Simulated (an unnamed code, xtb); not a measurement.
One start, two levels: CH9NSi2, drawn as CN([SiH3])[SiH3].

```xyz
13

Si    -0.4222    -1.2852     0.9008
C      1.3964     0.5510     0.2138
Si    -0.9791     0.8547    -0.9758
N     -0.0360     0.4249     0.4952
H     -1.8607    -1.4162     1.1781
H      0.3329    -1.6878     2.0968
H     -0.0556    -2.1639    -0.2210
H      1.7132    -0.1056    -0.6288
H      1.6431     1.6053    -0.0373
H      1.9862     0.2874     1.1185
H     -0.6910     2.2464    -1.3535
H     -0.6098    -0.0347    -2.0884
H     -2.4176     0.7235    -0.6983
```
Charge 0, spin multiplicity 1.

With GFN2-xTB in xtb the first stationary point (minimum) lies 0.418 eV below the start; the intended bonds are there; point group Cs.

Q: What does PBE0/def2-TZVP, restricted as run in the unnamed code give from the same start?

A: The same connectivity: the first stationary point (minimum) lies 0.359 eV below the start; the intended bonds are there; point group Cs.
Distances (Å): Si1–N4 1.726, Si1–H5 1.483, Si1–H6 1.490, Si1–H7 1.492, C2–N4 1.462, C2–H8 1.096, C2–H9 1.095, C2–H10 1.095, Si3–N4 1.726, Si3–H11 1.490, Si3–H12 1.492, Si3–H13 1.483; angles (°): N4–Si1–H5 108.6, N4–Si1–H6 109.5, N4–Si1–H7 112.4, H5–Si1–H6 110.4, H5–Si1–H7 109.0, H6–Si1–H7 106.9, N4–C2–H8 112.4, N4–C2–H9 110.8, N4–C2–H10 110.8, H8–C2–H9 107.8, H8–C2–H10 107.8, H9–C2–H10 106.9, N4–Si3–H11 109.5, N4–Si3–H12 112.4 (the first ones only). PBE0: Another start of this set ends 0.90 eV lower at this level (C[SiH2]N[SiH3]; C1). Bonds are judged by distance (1.2 times the sum of covalent radii, 1.32 for bridging hydrogen, 1.5 where pieces are held stiffly; atoms across a flat four-ring of two O, N, S or halogen bridges, and doubly bridged s-block atoms, are not joined).
